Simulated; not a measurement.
Lr IV, 100 electrons, occupied as [Rn] 5f14 (the NIST ground configuration).

Calculated with a radial shooting solver on a logarithmic mesh with Libxc functionals: scalar-relativistic Kohn-Sham, PBEsol, spin-polarised, spherical densities, finite nucleus; Fermi nuclear charge, rms radius 5.95 fm (estimated from 0.836 A^(1/3) + 0.57 fm).

Energy parts (hartree):
part                       energy
total                 -37481.9571
kinetic                46585.4604
electron-nucleus      -97115.6941
Hartree                13621.2048
exchange-correlation    -572.9282

Orbitals (lengths in bohr, moments of r in powers of bohr; <r^-3> diverges for s and p1/2):
orbital  occ.  eigenvalue (hartree)   <1/r>       <r^4>  <r^-3>      <r>
1s          2             -5649.331   152.9   1.045e-07       -  0.01143
2s          2             -1106.177   36.13  0.00001346       -  0.04792
2p          6             -876.5738   27.99  0.00001404   78080  0.04634
3s          2             -289.6748   13.13   0.0004738       -   0.1241
3p          6             -227.5090   10.89   0.0006261   19820   0.1312
3d         10             -182.7596   9.952   0.0004931    1955   0.1202
4s          2             -79.11341   5.761    0.009071       -   0.2659
4p          6             -58.90856   4.887     0.01351    5526   0.2918
4d         10             -41.85635   4.401     0.01651   507.6   0.3013
4f         14             -24.94335   4.060     0.01620   117.9   0.2897
5s          2             -19.23237   2.687      0.1429       -   0.5352
5p          6             -12.68366   2.261      0.2481    1466   0.6103
5d         10              -6.75696   1.903      0.4696   114.0   0.7020
5f         14              -1.38204   1.352       2.752   14.83   0.9819
6s          2              -3.55120   1.139       3.367       -    1.171
6p          6              -2.03901  0.8700       9.096   223.0    1.483

The highest occupied level is 5f at -37.607 eV. For comparison, the ionisation energy in NIST's Atomic Spectra Database is 43.6 eV (semi-empirical). In exact Kohn-Sham theory the highest level is minus the ionisation energy, but local and semilocal functionals leave it too shallow, through self-interaction and a potential that decays too fast; potentials with the right tail come closer.

Beside tabulated values, note that scalar-relativistic runs lack spin-orbit coupling.

Run time: the run behind this needed 0.36 s on one thread (processor not recorded).
